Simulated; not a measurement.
All-electron atom: H I in 2p1 (not the ground configuration). Method: scalar-relativistic Kohn-Sham, PBE, spin-polarised, spherical densities, point nucleus; open shells are filled with parallel spins first; computed with a radial shooting solver on a logarithmic mesh with Libxc functionals.

Normalised radial functions P(r) = r R(r), r in bohr:

r,2p up
0.1059,0.0020
0.1273,0.0029
0.1531,0.0041
0.184,0.0058
0.2229,0.0084
0.2679,0.0118
0.3221,0.0166
0.3871,0.0233
0.4653,0.0323
0.5638,0.0453
0.6778,0.0620
0.8147,0.0842
0.9792,0.1132
1.187,0.1520
1.426,0.1971
1.714,0.2486
2.061,0.3047
2.477,0.3613
3.001,0.4130
3.608,0.4453
4.336,0.4486
5.212,0.4142
6.265,0.3456
7.592,0.2559
9.125,0.1717
10.97,0.1013
13.18,0.0506
15.85,0.0207

2p up: eigenvalue -1.751 eV, 0 radial nodes, <r> = 4.97 bohr, 90 % of the charge inside 7.92 bohr.

Run time: the calculation behind this took 0.03 s on one thread of Arm Neoverse V2. The host was shared with other jobs.
